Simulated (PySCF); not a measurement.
Input for PySCF:
```python
from pyscf import gto, scf, dft

mol = gto.Mole()
mol.atom = '''
    Si    0.981748    0.036650   -0.314283
    F     1.731567   -0.225129    0.816878
    F     1.012547    1.716431   -0.034131
    Si   -1.201828   -0.819304   -0.500109
    C    -2.120937   -0.342782    1.068697
    H     1.886178   -0.021151   -1.502818
    H    -1.851690   -0.277659   -1.780003
    H    -1.103885   -2.281324   -0.662265
    H    -2.226361    0.752992    1.219781
    H    -3.069289   -0.644618    1.013687
    H    -1.777094   -0.685445    1.915883
'''
mol.basis = 'sto-3g'
mol.charge = 0
mol.spin = 0
mol.verbose = 4
mol.build()

mf = dft.RKS(mol)
mf.xc = 'b3lyp'
mf.kernel()
g = mf.nuc_grad_method()
grad = g.kernel()
```

Problem. What is the computed HOMO-LUMO gap (PySCF with B3LYP/STO-3G, gradient)?

Solution. 8.60 eV

Problem. What number of basis functions does B3LYP/STO-3G, gradient give?

Solution. 39

Problem. What HOMO energy does B3LYP/STO-3G, gradient give?

Solution. -3.40 eV

Problem. Estimate the total energy that B3LYP/STO-3G, gradient returns for this input.

Solution. -810.237738 Ha

Problem. Estimate the nuclear repulsion energy that B3LYP/STO-3G, gradient returns for this input.

Solution. 308.8849 Eh

Problem. What dipole moment does B3LYP/STO-3G, gradient give?

Solution. 1.87 D
